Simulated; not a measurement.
Bk89+, 8 electrons, occupied as 1s1.75 2s2 2p4 3s0.25 (fractional occupations, a model configuration). Method: Dirac Kohn-Sham, SOGGA, spin-unpolarised, spherical densities, point nucleus; open shells fill j = l - 1/2 first; computed with a radial shooting solver on a logarithmic mesh with Libxc functionals.

Unscreened Slater integrals over Kohn-Sham orbitals (cm^-1). Large and small components are both included.

integral           value
F0(3s1/2,3s1/2)  1598700
F0(3s1/2,2p3/2)  2069400
G1(3s1/2,2p3/2)   220910
F0(3s1/2,2p1/2)  2168100
G1(3s1/2,2p1/2)   226070
F0(3s1/2,2s1/2)  2083700
G0(3s1/2,2s1/2)   220850
F0(2p3/2,2p3/2)  3912900
F2(2p3/2,2p3/2)  1860300
F0(2p3/2,2p1/2)  4326700
G2(2p3/2,2p1/2)  1735000
F0(2p3/2,2s1/2)  3888400
G1(2p3/2,2s1/2)  2200500
F0(2p1/2,2p1/2)  4969100
F0(2p1/2,2s1/2)  4318700
G1(2p1/2,2s1/2)  2073800
F0(2s1/2,2s1/2)  3940600

Cost: the calculation behind this took 0.06 s of wall time on one thread (processor not recorded).
